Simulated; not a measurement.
Born–Oppenheimer molecular dynamics of H11NOSi2 (15 atoms, charge 0, multiplicity 1). It starts from a rough guess of a transition structure, not a stationary point.

All numbers below come from UKS PBE0/STO-3G.

```json
{
  "ensemble": "NVE (velocity Verlet)",
  "time step": "0.5 fs",
  "steps asked": "150",
  "starting velocities drawn for": "600 K",
  "seed": "740898"
}
```

Frames 5 fs apart, positions in Å, forces in eV/Å.

Velocities at 10 fs (Å/ps):

```
Si -3.08 4.78 13.71
H -0.52 20.62 -36.73
H -14.41 5.98 3.70
H 56.14 -0.62 -21.37
Si -1.16 -1.64 -4.05
H -18.07 -20.39 5.65
O 14.35 -7.80 -4.57
H 41.15 4.07 -37.63
N -10.79 6.69 -6.59
H 5.03 -25.27 -2.71
H -14.72 -4.00 -22.75
H -0.80 10.34 4.94
H -1.15 -28.08 -13.30
H -0.56 -4.32 -2.64
H -11.59 -15.03 17.52
```

```xyz
15
Properties=species:S:1:pos:R:3:forces:R:3 time_fs=10 energy_less_start_eV=-0.392 T=835
Si -0.254 -0.096 -1.243 -1.99 0.64 0.55
H 0.325 -0.998 0.121 0.38 -0.28 0.81
H -0.979 0.652 -2.364 0.13 -0.61 1.27
H -0.397 -1.464 -1.770 0.23 0.53 -0.36
Si 1.678 1.067 -1.202 1.78 -1.15 0.03
H -1.197 -0.173 1.232 0.02 1.25 -0.23
O -1.466 0.435 0.117 4.70 0.73 0.78
H 0.082 -1.127 1.108 0.00 0.20 -0.83
N -0.614 -0.757 2.079 -1.43 -2.55 -1.70
H 2.268 1.143 0.153 -0.51 0.15 -0.74
H 2.563 0.091 -1.896 -0.29 0.95 0.34
H 1.858 2.367 -1.860 -0.38 -0.50 0.23
H -2.310 0.075 -0.102 -4.06 -1.57 -1.48
H 0.002 -0.325 2.712 2.00 2.48 1.84
H -1.042 -1.500 2.668 -0.58 -0.28 -0.49
15
Properties=species:S:1:pos:R:3:forces:R:3 time_fs=15 energy_less_start_eV=-0.590 T=951
Si -0.276 -0.069 -1.178 0.36 0.63 -2.71
H 0.399 -0.969 0.103 1.19 -0.72 -0.13
H -1.033 0.610 -2.207 -0.38 0.08 -0.22
H -0.108 -1.374 -1.879 -0.31 0.58 0.67
Si 1.678 1.055 -1.222 -0.26 -0.64 0.10
H -1.241 -0.147 1.266 0.86 -0.16 0.94
O -1.395 0.391 0.093 -3.91 -1.03 -0.89
H 0.218 -1.070 0.872 -0.90 -0.21 1.70
N -0.666 -0.746 2.049 2.81 0.71 1.32
H 2.252 1.042 0.077 0.30 0.28 0.56
H 2.476 0.161 -1.984 0.63 -0.19 -0.45
H 1.810 2.360 -1.806 -0.29 0.21 -0.03
H -2.333 -0.044 -0.217 2.46 1.44 0.68
H 0.019 -0.200 2.724 -2.12 -0.95 -1.59
H -1.101 -1.493 2.622 -0.42 -0.02 0.06
15
Properties=species:S:1:pos:R:3:forces:R:3 time_fs=20 energy_less_start_eV=-0.372 T=819
Si -0.294 -0.037 -1.134 2.92 1.05 -3.96
H 0.699 -1.099 0.162 -1.36 0.04 1.93
H -1.174 0.579 -2.097 0.03 0.09 -0.86
H 0.111 -1.188 -1.875 -0.68 -1.09 0.11
Si 1.678 1.037 -1.242 0.11 -0.22 0.28
H -1.181 -0.099 1.393 -1.72 0.28 -1.86
O -1.353 0.342 0.067 -2.27 0.70 2.04
H 0.182 -1.045 0.906 1.52 -0.69 -0.85
N -0.685 -0.741 2.031 0.65 -2.40 0.73
H 2.283 1.004 0.076 0.17 0.24 -0.25
H 2.496 0.234 -2.139 -0.06 0.25 0.25
H 1.697 2.385 -1.750 -0.07 0.12 0.06
H -2.206 -0.011 -0.316 -0.69 0.20 0.30
H -0.194 -0.094 2.622 1.07 0.46 2.16
H -1.247 -1.466 2.554 0.38 0.98 -0.08
15
Properties=species:S:1:pos:R:3:forces:R:3 time_fs=25 energy_less_start_eV=-0.496 T=895
Si -0.291 0.004 -1.126 1.51 0.50 -6.31
H 0.852 -1.252 0.452 2.73 -0.65 -2.90
H -1.281 0.561 -2.156 1.60 -0.56 0.45
H 0.163 -1.211 -1.799 -1.05 -0.56 0.80
Si 1.679 1.018 -1.258 0.73 1.44 0.42
H -1.300 -0.119 1.322 1.73 -1.24 1.24
O -1.347 0.305 0.067 -2.80 1.16 1.63
H 0.366 -1.162 0.940 -1.84 0.12 2.74
N -0.690 -0.748 2.026 -0.57 1.82 2.23
H 2.355 1.017 0.037 -0.05 0.00 -0.49
H 2.515 0.342 -2.252 -0.39 0.13 0.42
H 1.564 2.423 -1.680 0.08 -0.62 0.18
H -2.216 0.053 -0.340 -0.82 0.06 0.02
H -0.325 -0.050 2.781 -0.64 -1.23 -1.03
H -1.379 -1.330 2.546 -0.21 -0.36 0.58
15
Properties=species:S:1:pos:R:3:forces:R:3 time_fs=30 energy_less_start_eV=-1.246 T=1342
Si -0.273 0.046 -1.166 0.46 -2.56 -1.20
H 1.145 -1.461 0.579 -1.27 0.12 1.58
H -1.101 0.462 -2.194 -0.68 0.87 -1.78
H -0.014 -1.356 -1.563 -0.48 0.53 0.59
Si 1.685 1.010 -1.271 0.10 1.14 0.59
H -1.203 -0.265 1.312 -0.44 1.69 -1.35
O -1.382 0.282 0.091 -4.08 0.89 -1.43
H 0.570 -1.336 1.152 1.63 -0.34 -1.46
N -0.703 -0.750 2.061 -0.03 -2.93 5.25
H 2.439 1.033 -0.076 0.39 -0.20 0.71
H 2.475 0.465 -2.305 0.34 -0.52 -0.67
H 1.444 2.372 -1.582 0.02 0.75 -0.30
H -2.363 0.170 -0.344 2.94 0.30 1.09
H -0.503 -0.125 2.881 0.66 1.01 -0.75
H -1.494 -1.242 2.583 0.44 -0.74 -0.87
15
Properties=species:S:1:pos:R:3:forces:R:3 time_fs=35 energy_less_start_eV=-1.538 T=1516
Si -0.256 0.070 -1.220 -3.79 -1.99 -0.23
H 1.433 -1.711 0.769 -1.47 0.45 1.73
H -0.963 0.489 -2.488 0.58 -0.30 1.22
H -0.299 -1.400 -1.203 0.54 0.48 -0.51
Si 1.695 1.013 -1.280 2.04 1.63 0.07
H -1.073 -0.226 1.256 0.15 -1.36 1.76
O -1.449 0.278 0.103 5.59 1.82 -0.60
H 0.871 -1.524 1.318 1.27 -0.41 -1.52
N -0.720 -0.784 2.158 0.87 0.48 -0.50
H 2.571 1.004 -0.093 -0.62 -0.21 -0.58
H 2.463 0.503 -2.443 -0.64 0.26 0.75
H 1.344 2.418 -1.533 0.44 -0.54 0.00
H -2.300 0.286 -0.279 -4.55 -0.08 -2.03
H -0.554 -0.017 2.868 -0.39 -0.49 0.12
H -1.560 -1.312 2.501 -0.03 0.27 0.32
15
Properties=species:S:1:pos:R:3:forces:R:3 time_fs=40 energy_less_start_eV=-1.140 T=1279
Si -0.266 0.076 -1.275 -3.02 -1.46 1.84
H 1.688 -1.953 1.053 2.89 -1.31 -2.08
H -0.750 0.476 -2.597 -0.36 -0.34 0.39
H -0.459 -1.340 -0.962 1.17 -0.21 -1.41
Si 1.718 1.028 -1.288 -0.37 0.65 0.26
H -0.954 -0.359 1.369 -0.62 0.24 -1.47
O -1.486 0.301 0.089 -1.91 2.02 -2.82
H 1.186 -1.723 1.428 -2.98 1.33 2.16
N -0.723 -0.825 2.266 1.73 0.49 1.25
H 2.604 0.926 -0.185 0.30 -0.13 0.56
H 2.352 0.571 -2.471 0.39 -0.23 -0.55
H 1.335 2.395 -1.494 0.35 0.38 -0.02
H -2.495 0.389 -0.363 3.49 -0.34 1.15
H -0.682 0.051 2.891 -0.60 -1.34 0.00
H -1.613 -1.327 2.469 -0.46 0.24 0.73
15
Properties=species:S:1:pos:R:3:forces:R:3 time_fs=45 energy_less_start_eV=-1.422 T=1442
Si -0.301 0.071 -1.313 -0.81 -0.28 3.20
H 1.992 -2.210 1.308 0.86 -0.45 -0.42
H -0.625 0.397 -2.653 -1.12 0.01 -0.70
H -0.363 -1.333 -1.026 0.72 -0.67 -0.94
Si 1.740 1.049 -1.294 -0.59 -0.29 -0.04
H -0.955 -0.487 1.337 0.32 0.08 2.11
O -1.520 0.350 0.044 5.12 0.44 -0.14
H 1.421 -1.899 1.591 -0.94 0.48 0.48
N -0.708 -0.867 2.378 -2.11 -0.65 -1.82
H 2.667 0.820 -0.199 -0.22 0.06 -0.20
H 2.295 0.608 -2.566 0.12 0.09 0.39
H 1.413 2.441 -1.455 0.35 0.26 0.13
H -2.370 0.450 -0.382 -3.28 0.28 -1.69
H -0.889 -0.039 2.995 0.54 1.14 -0.12
H -1.695 -1.277 2.570 1.04 -0.49 -0.23
15
Properties=species:S:1:pos:R:3:forces:R:3 time_fs=50 energy_less_start_eV=-1.602 T=1554
Si -0.344 0.061 -1.329 0.76 -0.75 -0.84
H 2.305 -2.473 1.583 -2.70 1.65 0.64
H -0.733 0.312 -2.786 -0.26 -0.07 1.83
H -0.107 -1.421 -1.307 -0.30 1.13 0.11
Si 1.757 1.069 -1.300 -1.31 0.24 -0.28
H -0.929 -0.552 1.528 -0.15 0.58 -1.61
O -1.514 0.410 -0.018 -1.07 0.17 -2.16
H 1.624 -2.059 1.750 2.63 -1.62 -0.61
N -0.715 -0.911 2.479 -0.46 1.58 1.82
H 2.694 0.725 -0.236 -0.32 0.08 -0.26
H 2.279 0.654 -2.598 0.11 0.09 0.46
H 1.571 2.529 -1.386 0.27 -0.71 0.20
H -2.457 0.513 -0.531 2.30 -0.34 1.14
H -0.984 -0.001 3.027 1.00 -0.95 -0.56
H -1.639 -1.366 2.658 -0.50 -1.07 0.10
15
Properties=species:S:1:pos:R:3:forces:R:3 time_fs=55 energy_less_start_eV=-1.492 T=1486
Si -0.380 0.046 -1.347 3.22 0.41 0.28
H 2.546 -2.693 1.881 -2.13 1.40 0.02
H -0.938 0.233 -2.613 -0.87 0.76 -1.22
H 0.092 -1.316 -1.561 -0.63 -0.23 0.94
Si 1.762 1.089 -1.307 -2.32 -0.65 0.04
H -0.917 -0.557 1.558 0.14 -1.28 1.50
O -1.500 0.471 -0.100 0.27 -0.48 0.09
H 1.885 -2.259 1.894 2.09 -1.38 0.00
N -0.735 -0.942 2.590 -0.04 -0.78 -3.48
H 2.665 0.635 -0.310 0.21 -0.34 0.55
H 2.301 0.711 -2.560 0.39 -0.21 -0.69
H 1.786 2.510 -1.272 -0.17 0.64 0.07
H -2.378 0.533 -0.612 0.08 -0.10 0.21
H -0.919 -0.032 3.036 -0.97 0.58 1.59
H -1.584 -1.607 2.744 0.73 1.65 0.11
15
Properties=species:S:1:pos:R:3:forces:R:3 time_fs=60 energy_less_start_eV=-1.244 T=1336
Si -0.392 0.036 -1.368 1.64 2.10 -2.85
H 2.737 -2.874 2.160 2.46 -1.71 0.43
H -1.269 0.289 -2.567 1.31 -0.11 0.56
H 0.153 -1.262 -1.620 -0.56 -1.04 0.67
Si 1.750 1.105 -1.315 -0.09 -0.45 -0.27
H -0.906 -0.730 1.673 -0.42 0.78 -0.50
O -1.477 0.525 -0.178 0.21 -0.37 2.01
H 2.188 -2.493 2.061 -2.48 1.71 -0.42
N -0.750 -0.970 2.671 1.65 1.29 1.07
H 2.643 0.493 -0.305 -0.76 0.22 -0.48
H 2.382 0.743 -2.610 -0.49 0.30 0.78
H 1.963 2.558 -1.145 -0.55 -0.73 -0.14
H -2.342 0.542 -0.678 -0.61 -0.06 -0.12
H -0.990 -0.102 3.262 0.04 -0.98 -1.16
H -1.490 -1.636 2.880 -1.35 -0.95 0.42
15
Properties=species:S:1:pos:R:3:forces:R:3 time_fs=65 energy_less_start_eV=-1.102 T=1254
Si -0.387 0.041 -1.410 1.80 0.36 -2.07
H 2.969 -3.081 2.430 2.31 -1.68 0.83
H -1.350 0.337 -2.483 1.30 -0.40 -0.74
H 0.068 -1.389 -1.515 -0.83 0.92 0.38
Si 1.734 1.117 -1.325 -1.43 -0.99 0.17
H -0.985 -0.759 1.736 -0.35 0.36 1.08
O -1.454 0.574 -0.228 -3.29 -0.12 1.06
H 2.445 -2.698 2.239 -2.31 1.69 -0.83
N -0.749 -0.998 2.760 -0.81 -2.07 0.04
H 2.487 0.376 -0.365 0.16 -0.22 0.41
H 2.384 0.823 -2.550 0.22 -0.07 -0.75
H 2.018 2.496 -1.042 -0.53 0.31 0.03
H -2.403 0.522 -0.746 2.67 0.07 1.67
H -1.105 -0.228 3.360 -0.03 1.36 -0.31
H -1.525 -1.710 3.043 1.14 0.50 -0.98
```

Of the whole run (75 fs, mean temperature of the second half 1374 K): The conserved energy stayed within 0.72 meV per atom of its start (net change 0.14 meV per atom), so the integration is sound. The kinetic energy rose, since the run started high on the potential surface and went downhill. It ends in pieces (H2 + H3N + H6OSi2), so much of that is their flight and rotation, not heat. A run of 0.075 ps of so small a system gives no equilibrium averages. The orbitals were unrestricted but ended closed-shell. Limits of this set-up: minimal basis.

Run time: 16 min on 1 thread of Arm Neoverse N1, on a shared host, peak memory 0.16 GiB.
